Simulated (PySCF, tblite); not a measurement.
C5H7Cl3GeO.
Atom-mapped SMILES: `[CH2:1]=[C:2]([O:3][GeH3:4])[C:5](=[CH2:6])[C:7]([Cl:8])([Cl:9])[Cl:10]` (hydrogens: H11, H12 on C1; H13, H14, H15 on Ge4; H16, H17 on C6)

Structure used (GFN2-xTB), in Å, numbered top down from 1:
```
atom  x, y, z in Å
C1     0.520    0.252   -1.231
C2     0.228    0.023    0.046
O3     1.105    0.215    1.062
Ge4    2.730    0.893    0.990
C5    -1.071   -0.501    0.535
C6    -1.122   -1.224    1.650
C7    -2.302   -0.196   -0.268
Cl8   -2.308    1.495   -0.826
Cl9   -3.801   -0.440    0.649
Cl10  -2.383   -1.274   -1.694
H11    1.501    0.614   -1.500
H12   -0.173    0.072   -2.028
H13    3.609    0.005    0.157
H14    3.054    0.854    2.440
H15    2.663    2.278    0.418
H16   -2.039   -1.620    2.048
H17   -0.217   -1.436    2.192
```

Jobs on this species (17 atoms, 128 electrons) with PySCF (density fitting) and tblite. Hardware of each: Intel Xeon at 2.50 GHz, one thread, shared host. Other jobs ran on the host; a repeat could differ by tens of per cent or more.

| level and settings | work | basis functions | SCF cycles | wall time |
| --- | --- | --- | --- | --- |
| GFN2-xTB | L-BFGS relaxation | – | – | – |
| PBE0/pcSseg-1 | shieldings, charges and field gradients, density and orbital grids written | 250 | 13 | 3.8 min |
| GFN2-xTB | Hessian by finite differences | – | – | – |

Q: Fill in the missing figures.

A: 
